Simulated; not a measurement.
Species: Pu. Configuration: [Rn] 5f5 6d1.5 7s0.5 7p1 (fractional occupations, a model configuration). Method: Dirac Kohn-Sham, PBE, spin-unpolarised, spherical densities, finite nucleus; open shells are shared between the two j in proportion to 2j + 1; Fermi nuclear charge, rms radius 5.8948 fm; computed with a radial shooting solver on a logarithmic mesh with Libxc functionals.

Normalised radial functions P(r) = r R(r) (large component), r in bohr:

```
   r/bohr * 5f5/2, o 6d3/2, + 7p3/2 (the largest magnitude, 0.897, reaches the edge; | marks zero, & curves that meet)
0.0007464                             &
 0.001045                             &
  0.00145                             &
 0.002029                             &
 0.002839                             &
 0.003973                             &
  0.00556                             &
 0.007718                             &
   0.0108                             &+
  0.01511                             &+
  0.02115                             *&
  0.02959                             *&
  0.04141                             |&o
  0.05749                             +* o
  0.08044                            +|  *o
   0.1126                           + |  o   *
   0.1575                            o+          *
   0.2204                        o    | +           *
    0.306                         o   | +        *
   0.4282                            &| o
   0.5992            *             +  |       o
   0.8384  *                          +    o
    1.173  *                    o     |    +
    1.629         *    o              |    +
    2.279          o       *         +|
    3.189             o       +  *    |
    4.463                +  o       * |
    6.245                +       o    *
    8.669                     +     o *
    12.13                          +  &
    16.98                            +&
```

5f5/2: eigenvalue -6.603 eV, 1 radial node at r = 0.416 bohr, <r> = 1.32 bohr, 90 % of the charge inside 2.14 bohr. 6d3/2: eigenvalue -3.386 eV, 3 radial nodes at r = 0.147, 0.393, 1.00 bohr, <r> = 3.01 bohr, 90 % of the charge inside 4.78 bohr. 7p3/2: eigenvalue -1.575 eV, 5 radial nodes at r = 0.0606, 0.170, 0.387, 0.860, 2.22 bohr, <r> = 6.08 bohr, 90 % of the charge inside 9.09 bohr.

Run time: the calculation behind this needed 0.3 s (wall time) on one thread (processor not recorded).
